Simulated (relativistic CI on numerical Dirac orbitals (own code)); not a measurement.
# Ds XII: sensitivity of the levels to the model

Base calculation: Dirac-Coulomb-Breit CI, orbitals from a KLI potential per configuration, model QED (radiative potential, 1s self-energy scaled to tabulated hydrogen-like ionisation energies), unscaled Slater integrals.

CI space (outside the closed core [Xe] 4f14 5d10): 5f¹³6s²6p⁶, 5f¹⁴6s²6p⁵, 5f¹³6s²6p⁵6d, 5f¹⁴6s6p⁶, 5f¹³6s²6p⁵6f, 5f¹²6s²6p⁶6d, 5f¹³6s6p⁶6d, 5f¹³6s²6p⁵7s, 5f¹²6s²6p⁶5g, 5f¹²6s²6p⁶7s. Double excitations out of closed p, d and f shells are left out; levels of such configurations are missing from the list, as are those of other unlisted configurations, and high levels can miss mixing partners.

Variants: (1) valence Slater integrals scaled by 0.9; (2) configuration mixing switched off; (3) one mean potential for all configurations. Shifts of the energy above 5f¹⁴6s²6p⁵ ²P°3/2, in cm⁻¹, for the lowest level and the first level of each name with at least 55 % of one term (blank where a level changes its place among those of its configuration and J or its character, or is not in the variant):

```tsv
Level	Base	Δ(1)	Δ(2)	Δ(3)
5f¹⁴6s²6p⁵ ²P°3/2	0	0	0	0
5f¹³6s²6p⁶ ²F°7/2	155062	+78	-575	-3601
5f¹³6s²6p⁶ ²F°5/2	198049	-3	-564	-3428
5f¹⁴6s²6p⁵ ²P°1/2	350871	+160	+1380	-1592
5f¹³6s²6p⁵6d ⁴D7/2	522908	+4048	-348	-2764
5f¹³6s²6p⁵6d ⁴I15/2	569425	+3039	-645	-2513
5f¹³6s²6p⁵6d ⁴H13/2	574750	+2525	-528	-2441
```

At this charge transitions that keep the count of f electrons are usually good to a few per cent. Levels and lines within the n = 5 or 6 shells can be off by up to 10 % or somewhat more, and those that change n by about 2 %, since core polarisation is missing. Levels that differ in their count of f electrons can be misplaced by several ten thousand cm⁻¹, since the correlation energy of f electrons is missing or only estimated; rates across such gaps can be off by orders of magnitude. The computed lowest level isn't the tabulated ground level, which NIST ASD gives as 5f13 2F°7/2; for such ions that label comes from theory and may be the wrong one.

Ionisation energy from one configuration of each of the two ions, the ground ones as tabulated or assumed: base 236.203 eV; valence Slater integrals scaled by 0.9 236.367 eV. The NIST ASD value (theoretical) is 231 ± 2.5 eV. The gap of more than 2 % comes from missing correlation, or from a tabulated value that is itself an estimate.

LS names give the leading component of a level, which can be under half, so a name can repeat, a term be missing and a line seem to break the LS rules.

Time and hardware: 4 timed runs behind this took 0.63 to 2.1 s of wall time each, on one thread of Intel Xeon Platinum 8488C (Sapphire Rapids). The hosts were shared with other jobs, which can slow a run.
